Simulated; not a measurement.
`[SiH3]B(Cl)Cl` + `N=C(O)F` → `N=C(F)O[SiH3]` + `ClBCl`  (cleavage of the Si–B bond)

Gas-phase electronic energies from the program, PBE0-D4/def2-TZVP geometries. CBS: MP2 limit from def2 TZ/QZ plus the TZ coupled-cluster correction, frozen cores. This one scheme is used for every species. Functionals use def2-TZVPP. Each species was taken in one conformer, which may not be the lowest.

Task: Is it downhill or uphill in electronic energy at CCSD(T)/CBS, and by how much? (An estimate is asked.)

Result: The calculation gave: Downhill: ΔE = -0.84 eV.

Task: What do these levels give: B97M-V, r2SCANh-D4, B2PLYP, PBE-QIDH, r2SCAN, PBE0, r2SCAN0, BHLYP, CAM-B3LYP, LC-ωPBE, RPA@PBE/def2-TZVPP, CCSD(T)/def2-SVP? (An estimate is asked.)

Result: Computed: B97M-V -0.78, r2SCANh-D4 -0.78, B2PLYP -0.88, PBE-QIDH -0.80, r2SCAN -0.77, PBE0 -0.69, r2SCAN0 -0.80, BHLYP -0.94, CAM-B3LYP -0.90, LC-ωPBE -0.76, RPA@PBE/def2-TZVPP -0.85, CCSD(T)/def2-SVP -0.69 eV.

Largest T1 diagnostic among the species: 0.013.

At CCSD(T), def2-SVP lies +0.16 eV from the extrapolated value and def2-TZVPP −0.00 eV. In def2-TZVPP, CCSD(T) changes the Hartree–Fock value by +0.20 eV (the triples alone add +0.03 eV) and MP2 changes it by +0.15 eV. Leaving LDA and LC-ωPBE aside and taking each functional with its dispersion term where it has one, the values, not all of them listed here, spread over 0.30 eV, from BHLYP-D4 to PBE-D4.

Wall times of runs on species here (4 to 9 atoms): PBE-D4/def2-TZVPP single point (4 runs), 1 to 6 s each; PBE0-D4/def2-TZVPP single point (4 runs), 1.1 to 7.5 s each; B97M-V/def2-TZVPP single point (4 runs), 2.6 to 8.5 s each; PBE0-D4/def2-TZVP vibrational analysis (4 runs), 13 s to 3.4 min each. They ran on 2 to 4 threads of various AMD EPYC, Arm Neoverse and Intel Xeon processors. The hosts were shared with other jobs. The program was a development build.
